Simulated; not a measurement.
Values are calculated unless marked as measured or tabulated.
Species: Bk II. Configuration: [Rn] 5f9 7s1.

Level of theory: Dirac Kohn-Sham, SOGGA, spin-unpolarised, spherical densities, point nucleus; open shells are shared between the two j in proportion to 2j + 1 (a radial shooting solver on a logarithmic mesh with Libxc functionals).

Energy parts (eV):
total: -876762.56
kinetic: 1111830.75
electron-nucleus: -2298296.18
Hartree: 323868.14
exchange-correlation: -14165.26

Orbitals (lengths in bohr, moments of r in powers of bohr):
orbital     occ.  eigenvalue (eV)       <r^4>      <r^2>      <r>   <1/r>
1s1/2          2        -131974.5   1.463e-07  0.0002240  0.01257   136.1
2s1/2          2        -25158.49  0.00001932   0.003272  0.05194   34.80
2p1/2          2        -24290.53  0.00001088   0.002229  0.04176   34.63
2p3/2          4        -19290.50  0.00002261   0.003389  0.05271   24.23
3s1/2          2        -6460.249   0.0006866    0.02123   0.1356   12.56
3p1/2          2        -6067.590   0.0005773    0.01897   0.1271   12.44
3p3/2          4        -4899.364   0.0009816    0.02504   0.1467   9.675
3d3/2          4        -4294.565   0.0006123    0.01865   0.1261   9.580
3d5/2          6        -4065.306   0.0007101    0.02025   0.1318   9.058
4s1/2          2        -1699.522     0.01357    0.09735   0.2934   5.385
4p1/2          2        -1520.293     0.01365    0.09652   0.2909   5.265
4p3/2          4        -1207.540     0.02194     0.1229   0.3289   4.317
4d3/2          4        -927.5758     0.02229     0.1205   0.3235   4.143
4d5/2          6        -871.2515     0.02531     0.1287   0.3345   3.959
4f5/2          6        -502.3637     0.02463     0.1186   0.3190   3.712
4f7/2          8        -487.0392     0.02616     0.1224   0.3243   3.643
5s1/2          2        -390.0332      0.2288     0.4045   0.6013   2.427
5p1/2          2        -317.7768      0.2685     0.4344   0.6218   2.312
5p3/2          4        -238.9803      0.4375     0.5539   0.7023   1.952
5d3/2          4        -134.1321      0.6991     0.6812   0.7743   1.732
5d5/2          6        -122.4291      0.8085     0.7315   0.8023   1.659
6s1/2          2         -60.6821       5.687      1.983    1.331   1.009
6p1/2          2         -39.6176       9.420      2.502    1.490  0.8902
6p3/2          4         -27.4588       18.80      3.501    1.760  0.7327
5f5/2    3.85714         -10.7133       8.305      1.854    1.217   1.113
5f7/2    5.14286          -9.2541       10.47      2.030    1.267   1.075
7s1/2          1          -9.1251       326.6      14.73    3.620  0.3463

The highest occupied level is 7s1/2 at -9.125 eV. Summed over all electrons, <r^2> = 70.52 bohr^2, which gives a Langevin (diamagnetic) susceptibility term of -55.9 x 10^-6 cm^3/mol.

Time and hardware: the calculation behind this needed 0.26 s on one thread (processor not recorded).
